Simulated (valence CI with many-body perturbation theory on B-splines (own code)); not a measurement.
**A CI+MBPT run for Pa⁴¹⁺**

Calculated by valence CI with perturbative core correlation (CI+MBPT): four valence electrons over a frozen Dirac-Fock core [Kr] 4d10, radial functions for each j: 8 s, 8 p, 9 d, 9 f, 6 g, 3 h, 2 i, with the one-electron correlation potential Σ1 (screened to all orders), the two-electron term Σ2, the three-electron term Σ3, Breit, model QED; selected single and double excitations, second order for the rest, scaled by the run's own slope (own B-spline code, finite nucleus).

Command, and the settings that its task file holds:

```sh
python run_cv.py task.json out
```

```
atom Pa  Z=91  mass_number=231  rms_radius_fm=5.6995
core [Kr] 4d10
valence 4f4
avg = 1
basis = L
breit = 1
cap = 40000
capref = 1200
cscale = 1
de = 0.0
dress = 0
eps = 2e-08
extrap = 1
h = 0.27
hh = 1
l2 = 3
lcore = 6
maxit = 60
n2 = 5
natural = 1
nlev = 60
nno = [5, 5, 6, 7, 5, 3, 2]
nroot = 26
nsp = [3, 3, 3, 2, 1, 0, 0]
pt2 = 1
qed = 1
rpa = 1
s1 = 1
s2 = 1
s3 = 1
screen = 1
tol = 2e-05
whole = 1
```

Problem. Roughly how long does this run take on one core of Intel(R) Xeon(R) Processor @ 2.30GHz, and how much memory?

Solution. 3.5 min on 1 thread of Intel(R) Xeon(R) Processor @ 2.30GHz (shared host), peak memory 1.4 GiB.

Log. The first blocks belong to the next ion, which gives the ionisation energy. Fields: 2J, parity (1 odd), roots, reference size, generating configurations, candidates as configurations/state functions, variational space P, stored matrix elements, Davidson steps; e2 is the range of second-order energies in hartree. The first line gives the box (bohr), its intervals, the orbitals and the steps of their self-consistent field. Window is the range of levels sought, series limit the energy at which the first omitted orbital would enter, core excitation an estimate of the first excitation out of the core, left out the lowest levels not solved, and shifts from estimates the range by which levels moved from their first estimate, all in cm⁻¹.

```
rmax 3.6 intervals 57 orbitals 82 references ['4f4', '4f3 5s', '4f3 5p', '4f3 5d', '4f2 5s2'] scf 4 t 1.4
2J=9 par=1 roots 2 ref 39 generators 4 cand 3302/12188 P 1086/3977 nnz 5.1e+06 it 4
2J=9 par=1 roots 2 ref 39 generators 6 cand 3804/13617 P 1791/6532 nnz 1.2e+07 it 4
   second order: generators 7 cand 4689/17238 e2 -0.00004 -0.00001
2J=3 par=1 roots 2 ref 33 generators 4 cand 3212/8727 P 1343/3683 nnz 4e+06 it 4
2J=3 par=1 roots 2 ref 33 generators 6 cand 3439/9180 P 2009/5537 nnz 8.2e+06 it 4
   second order: generators 7 cand 4291/11470 e2 -0.00002 -0.00001
2J=5 par=1 roots 2 ref 42 generators 3 cand 3357/11441 P 1103/3997 nnz 4.9e+06 it 4
2J=5 par=1 roots 2 ref 42 generators 6 cand 3899/12799 P 1957/6912 nnz 1.3e+07 it 4
   second order: generators 7 cand 4635/15395 e2 -0.00002 -0.00001
reference levels 817, estimated 95, window 346314 1/cm; series limit 9285376, core excitation 2425714
2J=8 par=0 roots 12 ref 59 generators 5 cand 4932/64072 P 467/7987 nnz 1.6e+07 it 5
2J=8 par=0 roots 12 ref 59 generators 5 cand 4622/58629 P 1696/24078 nnz 1.3e+08 it 7
   second order: generators 5 cand 3393/42538 e2 -0.00087 -0.00027
2J=4 par=0 roots 11 ref 52 generators 5 cand 4883/48474 P 623/7977 nnz 1.5e+07 it 5
2J=4 par=0 roots 11 ref 52 generators 5 cand 4466/43032 P 2384/24902 nnz 1.3e+08 it 8
   second order: generators 5 cand 2705/26107 e2 -0.00042 -0.00012
2J=10 par=0 roots 10 ref 48 generators 4 cand 4906/61782 P 451/7984 nnz 1.6e+07 it 6
2J=10 par=0 roots 10 ref 48 generators 4 cand 4605/56312 P 1561/23601 nnz 1.3e+08 it 6
   second order: generators 4 cand 3495/40695 e2 -0.00070 -0.00026
2J=12 par=0 roots 9 ref 39 generators 4 cand 4853/55099 P 491/7965 nnz 1.6e+07 it 5
2J=12 par=0 roots 9 ref 39 generators 4 cand 4517/49666 P 1890/24053 nnz 1.3e+08 it 6
   second order: generators 4 cand 3118/33578 e2 -0.00054 -0.00027
2J=2 par=0 roots 5 ref 30 generators 3 cand 4756/30652 P 958/7999 nnz 1.6e+07 it 4
2J=2 par=0 roots 5 ref 30 generators 3 cand 4081/25170 P 3203/22250 nnz 1.1e+08 it 5
   second order: generators 3 cand 1836/10919 e2 -0.00004 -0.00002
2J=14 par=0 roots 6 ref 25 generators 3 cand 4642/44881 P 553/7982 nnz 1.7e+07 it 5
2J=14 par=0 roots 6 ref 25 generators 3 cand 4261/39424 P 2042/23318 nnz 1.3e+08 it 8
   second order: generators 3 cand 2772/24088 e2 -0.00027 -0.00013
2J=6 par=0 roots 10 ref 54 generators 3 cand 4897/59312 P 482/7980 nnz 1.7e+07 it 5
...
2J=0 par=0 roots 4 ref 14 generators 4 cand 1952/4400 P 3940/9593 nnz 1.8e+07 it 4
   second order: generators 4 cand 1031/2267 e2 -0.00001 -0.00000
2J=18 par=0 roots 2 ref 7 generators 2 cand 3607/23532 P 884/7992 nnz 1.7e+07 it 4
2J=18 par=0 roots 2 ref 7 generators 2 cand 3005/18041 P 2122/17700 nnz 7.7e+07 it 4
   second order: generators 2 cand 1767/8333 e2 -0.00003 -0.00002
2J=20 par=0 roots 2 ref 3 generators 2 cand 2815/14904 P 1321/7998 nnz 1.7e+07 it 4
2J=20 par=0 roots 2 ref 3 generators 2 cand 1887/9408 P 2292/13301 nnz 4.4e+07 it 5
   second order: generators 2 cand 916/4105 e2 -0.00002 -0.00001
left out: unestimated 502396, estimated 389161, shifts from estimates -29 to 61
operators 4.4
```

The Davidson iterations converged.

No measured spectrum was set against this ion. As an estimate, large intervals hold to a few tenths of a per cent, small ones and those within an open d or f shell to about a per cent. Core correlation moves these levels by up to 8300 cm⁻¹, and in measured spectra 5 to 20 % of such shifts remained as error; rates that hang on mixing are uncertain with them. Only levels of the ground parity were solved; by the run's estimate the other parity begins above the list, which can be wrong where configurations are misplaced.

* Valence energy: -296.5656 hartree
* Ionisation energy: 1905 eV (NIST: 1910 ± 100 eV (theoretical))
* Reference configurations for the orbitals: 4f4, 4f3 5s, 4f3 5p, 4f3 5d, 4f2 5s2
* Radial orbitals: 82
* Box radius: 3.555 bohr
* Largest variational space: 24902
* Lowest levels: (4f5/2^4) J=4 0.0, (4f5/2^4) J=2 45009, (4f5/2^3 4f7/2) J=5 [a] 79675, (4f5/2^3 4f7/2) J=4 [a] 108700, (4f5/2^3 4f7/2) J=6 [a] 114160, (4f5/2^3 4f7/2) J=1 [a] 115850, (4f5/2^3 4f7/2) J=7 124960, (4f5/2^3 4f7/2) J=3 [a] 128040, (4f5/2^3 4f7/2) J=2 [a] 130970, (4f5/2^3 4f7/2) J=8 131780, (4f5/2^4) J=0 132440, (4f5/2^3 4f7/2) J=3 [b] 135990, (4f5/2^3 4f7/2) J=2 [b] 143160, (4f5/2^3 4f7/2) J=5 [b] 159850 cm⁻¹

Levels are named by their leading jj configuration (3d3/2^4 stands for four electrons in 3d with j = 3/2), which in mixed levels can hold well under half, so a name can repeat and another be missing. Letters in brackets count levels of one name in rising energy.
